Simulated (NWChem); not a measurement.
|  | SMILES | formula | geometry optimised at |
|---|---|---|---|
| A | Nc1ccco1 | C4H5NO | PBE0/def2-SVP |
| B | [O]=[W]([Cl])(=[S])[Cl] | WSOCl2 | PBE0/def2-SVP |
| C | [Se]=[Sn] | SnSe, singlet | PBE0/def2-SVP |
| D | [TiH]([Cl])([Cl])[Cl] | TiHCl3 | PBE0/def2-SVP |

**Question.** Rank by dipole moment, lowest first, as NWChem gives it at LC-BLYP (range parameter 0.33 per bohr)/def2-SVP; def2 core potentials past Kr. Flexible species stand in one conformer each, which need not be the lowest.

**Answer.** D (0.20 D), B (1.36 D), A (1.73 D), C (2.95 D)
